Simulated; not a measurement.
Isolated molecules relaxed with PBE0-D4/def2-TZVP; ΔE leaves out vibrations. CCSD(T)/CBS is the MP2 limit (def2-TZVPP, def2-QZVPP) plus CCSD(T) − MP2 in def2-TZVPP, frozen cores. This one scheme is used for every species. DFT in def2-TZVPP. B3LYP here is the variant with VWN-RPA as its local correlation; programs differ in this. HSE06 is defined as in plane-wave codes. def2 core potentials past Kr. For I, In outer-core shells are correlated without core-valence functions, which leaves a few kJ/mol of doubt a bond. One conformer a species, not always the lowest.

Reaction (ligand exchange at the In–I bond): `[CH3][In]([CH3])[I]` + NH₃ → `[CH3][In]([CH3])[NH2]` + HI

| level | ΔE (kcal/mol) | difference from CCSD(T)/CBS |
| --- | --- | --- |
| LDA (SPW92) | 33.8 | -2.8 |
| PBE-D4 | 35.9 | -0.7 |
| revPBE-D4 | 35.4 | -1.2 |
| r2SCAN-D4 | 37.2 | 0.6 |
| B97M-V | 36.1 | -0.5 |
| r2SCANh-D4 | 37.8 | 1.2 |
| r2SCAN0-D4 | 38.6 | 2.0 |
| HSE06-D4 | 38.0 | 1.4 |
| BHLYP-D4 | 39.0 | 2.4 |
| CAM-B3LYP-D4 | 34.9 | -1.7 |
| ωB97X-V | 35.7 | -0.9 |
| ωB97M-V | 35.9 | -0.7 |
| PBE-QIDH | 38.1 | 1.5 |
| PBE | 35.6 | -1.0 |
| revPBE | 36.0 | -0.6 |
| BLYP | 34.4 | -2.2 |
| r2SCAN | 37.2 | 0.6 |
| PBE0 | 37.6 | 1.0 |
| B3LYP | 36.0 | -0.6 |
| r2SCANh | 37.8 | 1.2 |
| r2SCAN0 | 38.6 | 2.0 |
| BHLYP | 37.8 | 1.2 |
| CAM-B3LYP | 34.5 | -2.1 |
| LC-ωPBE | 34.7 | -1.9 |
| RPA@PBE/def2-TZVPP | 32.7 | -3.9 |
| HF/def2-SVP | 41.8 | 5.2 |
| MP2/def2-SVP | 37.1 | 0.5 |
| CCSD/def2-SVP | 36.2 | -0.4 |
| CCSD(T)/def2-SVP | 35.6 | -1.0 |
| HF/def2-TZVPP | 40.8 | 4.2 |
| MP2/def2-TZVPP | 36.8 | 0.2 |
| SCS-MP2/def2-TZVPP | 35.9 | -0.7 |
| CCSD/def2-TZVPP | 35.2 | -1.4 |
| CCSD(T)/def2-TZVPP | 34.8 | -1.8 |
| HF/def2-QZVPP | 40.5 | 3.9 |
| MP2/def2-QZVPP | 37.8 | 1.2 |
| SCS-MP2/def2-QZVPP | 36.8 | 0.2 |
| HF/CBS(def2) | 40.5 | 3.9 |
| MP2/CBS(def2) | 38.6 | 2.0 |
| CCSD/CBS(def2) | 37.0 | 0.4 |
| CCSD(T)/CBS | 36.6 | 0 |

(1) What do rigid-rotor, harmonic-oscillator terms from PBE0-D4/def2-TZVP frequencies (298.15 K, 1 bar) make of the CCSD(T)/CBS value? (Best estimate.)

Largest T1 diagnostic among the species: 0.013.

## Answers

(1) The program gave: ΔZPE = -3.4 kcal/mol, ΔH = +33.3 kcal/mol, ΔS = 1 J/(mol·K), ΔG = +33.2 kcal/mol. Modes under 50 cm⁻¹ make the entropy rough.

From BLYP to BHLYP (50 % exact exchange), in def2-TZVPP and without D4, ΔE moves by +3.5 kcal/mol. Leaving LDA and LC-ωPBE aside and taking each functional with its dispersion term where it has one, the values, not all of them listed here, spread over 4.4 kcal/mol, from BLYP-D4 to BHLYP-D4. LDA lies −1.9 kcal/mol from PBE without D4. In def2-TZVPP, CCSD(T) changes the Hartree–Fock value by −6.0 kcal/mol (the triples alone add −0.4 kcal/mol) and MP2 changes it by −4.0 kcal/mol.

CCSD(T)/CBS has its own doubt, a few kJ/mol and more with outer-core shells, so smaller differences from it don't rank the levels.

Wall-clock times of runs on species here (2 to 12 atoms): BLYP-D4/def2-TZVPP single point (4 runs), 0.3 to 2.1 s each on 2 to 4 threads; CAM-B3LYP-D4/def2-TZVPP single point (4 runs), 0.45 to 3.6 s each on 2 to 4 threads; r2SCAN-D4/def2-TZVPP single point (4 runs), 0.8 to 4.7 s each on 2 to 4 threads; CCSD(T)/def2-SVP single point (4 runs), 0.35 to 9 s each on 2 to 4 threads; CCSD(T)/def2-QZVPP single point (2 runs), 2.6 to 10 s each on 2 threads; CCSD(T)/def2-TZVPP single point (4 runs), 0.8 s to 3.9 min each on 2 to 4 threads. They ran on various AMD EPYC and Arm Neoverse processors (where recorded). Some hosts were shared with other jobs. The program was a development build.
